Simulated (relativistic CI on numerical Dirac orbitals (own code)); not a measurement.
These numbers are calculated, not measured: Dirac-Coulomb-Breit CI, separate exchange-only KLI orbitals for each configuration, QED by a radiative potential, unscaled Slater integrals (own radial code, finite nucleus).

The strongest absorption lines from the ground level of an ion, among the configurations computed and to levels below about 455 eV (vacuum wavelength in nm, gf): 2.8260 (1.3), 2.8362 (1.7), 2.8496 (9.5), 2.8547 (3.3), 2.8804 (8.2), 2.9124 (1.2), 2.9275 (1.1), 3.5697 (1.2).

**Question.** Which ion is it?
A. Cf58+
B. Cf56+
C. Cf54+
D. Lr61+

**Answer.** B. Cf56+ has 42 electrons and the ground level 4s²4p⁶4d⁶ ³F4; the strongest line goes to 4s²4p⁶4d⁵4f ³F°4. The pattern of lines fixes the number of electrons, and along that sequence the line energies rise steadily with the charge (about as its square where n changes within one kind of shell, about linearly where n is kept but much faster in heavy ions where fine structure, which grows about as Z⁴, sets the gap, and irregularly where shells cross), which fixes Z. Configurations outside the model, such as inner-shell arrays, can give stronger lines. At this charge energies of transitions that change n are usually good to better than 1 %, and those within a shell (Δn = 0) to a few per cent.

LS names give the leading component of a level, which can be under half, so a name can repeat, a term be missing and a line seem to break the LS rules.

Timing: the run behind this took 2.6 s of wall time on one thread (processor not recorded).
